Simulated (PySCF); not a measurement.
Al2(mu-OH)2(Br)4 (Al2Br4H2O2), SMILES [Br][Al]([Br])[OH].[Al]([OH])([Br])[Br] (of the two monomers; the molecule is their bridged dimer), neutral, multiplicity 1. Atoms are numbered in the order given.

```xyz
10

Al     0.0000     0.0000     1.4184
Al     0.0000     0.0000    -1.4184
O      1.1845     0.0000     0.0000
H      2.1479     0.0000     0.0000
Br     0.0000    -1.9479     2.5609
Br     0.0000     1.9479     2.5609
O     -1.1845     0.0000     0.0000
H     -2.1479     0.0000     0.0000
Br     0.0000    -1.9479    -2.5609
Br     0.0000     1.9479    -2.5609
```

Geometry: B3LYP-D3(BJ)/def2-SVP. A frequency run showed that this geometry is not a minimum. The isomer is the one that the SMILES or the coordinates give; other isomers of the formula were not compared. Other conformers were not sampled.

These are TDA-LC-ωPBE/def2-SVP in PySCF values and carry that method's errors.

Vertical excitations.  State labels are in the subgroup D2h.

Computed UV-visible absorptions:
```csv
state,symmetry,energy (eV),λ (nm),f,main pairs
S1,B3g,7.62,163,0.000,"HOMO→LUMO 63 %, HOMO−1→LUMO+2 25 %"
S2,B2u,7.62,163,0.065,"HOMO−1→LUMO 63 %, HOMO→LUMO+2 24 %"
S3,B1g,7.73,160,0.000,"HOMO−2→LUMO 63 %, HOMO−3→LUMO+2 26 %"
S4,Au,7.77,159,0.000,"HOMO−3→LUMO 60 %, HOMO−2→LUMO+2 29 %"
S5,B2g,8.07,154,0.000,"HOMO−5→LUMO 66 %, HOMO−6→LUMO+2 23 %"
S6,B1u,8.10,153,0.184,"HOMO−4→LUMO 64 %, HOMO−7→LUMO+2 24 %"
T1,B3g,7.13,174,0,"HOMO→LUMO 55 %, HOMO−1→LUMO+2 29 %"
T2,B2u,7.14,174,0,"HOMO−1→LUMO 54 %, HOMO→LUMO+2 31 %"
```
Triplets are in the Tamm–Dancoff approximation.
